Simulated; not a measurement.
Calculated with an electronic-structure code (gas phase, PBE0-D4/def2-TZVP geometries, no zero-point term in ΔE). CBS: MP2 limit from def2 TZ/QZ plus the TZ coupled-cluster correction, frozen cores. This one scheme is used for every species. Functionals use def2-TZVPP. def2 core potentials past Kr. For Y outer-core shells are correlated without core-valence functions, which leaves a few kJ/mol of doubt a bond. Each species was taken in one conformer, which may not be the lowest.

Consider the ligand exchange at a Y–C bond: `C[O][Y]([CH3])[O]C` + NH₃ → `C[O][Y]([NH2])[O]C` + CH₄.

Q: Is it downhill or uphill in electronic energy at CCSD(T)/CBS, and by how much? (Best estimate.)

A: the program gave: Downhill: ΔE = -124.0 kJ/mol.

Q: What do these levels give: PBE-D4, B2PLYP, MP2/def2-TZVPP, MP2/def2-QZVPP, MP2/CBS(def2), CCSD/CBS(def2)? (Estimate.)

A: The calculation gave: PBE-D4 -122.5, B2PLYP -129.4, MP2/def2-TZVPP -127.8, MP2/def2-QZVPP -127.7, MP2/CBS(def2) -127.5, CCSD/CBS(def2) -124.4 kJ/mol.

Largest T1 diagnostic among the species: 0.014.

Wall times of runs on species here: PBE0-D4/def2-TZVP relaxation (4 runs), 0.85 to 64 s each. They ran on 2 threads of AMD EPYC 7R13 (where recorded), plus one NVIDIA H100 GPU for 2 of the runs. Some shared hosts and GPUs; development build.
